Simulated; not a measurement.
Problem. These are the eigenvalues of the occupied orbitals of an atom or ion with whole-number occupations (hartree). Calculated with a radial shooting solver on a logarithmic mesh with Libxc functionals: Dirac Kohn-Sham, PBE, spin-unpolarised, spherical densities, point nucleus.

orbital  eigenvalue
1s1/2     -4265.799
2s1/2     -890.5110
2p1/2     -862.9039
2p3/2     -729.2245
3s1/2     -308.0317
3p1/2     -295.9283
3p3/2     -264.0465
3d3/2     -245.5546
3d5/2     -238.9554
4s1/2     -148.6475
4p1/2     -143.3033
4p3/2     -132.4311

Which element is it, and in what charge state? The configuration may be excited. Open shells, if any, fill j = l - 1/2 first.

Solution. Z = 91, protactinium, charge +57: Pa57+ in [Ar] 3d10 4s2 4p4. The list shows which subshells hold electrons but not how many an open one holds; the 1s level, -4265.8 hartree, gives Z - s = 92.4 by -(Z - s)^2/2, which with screening and relativity narrows Z to a few neighbours, and the depths of the outer levels then fix element, charge and occupations together.

Run time: the calculation behind this took 0.08 s (wall time) on one thread (processor not recorded).
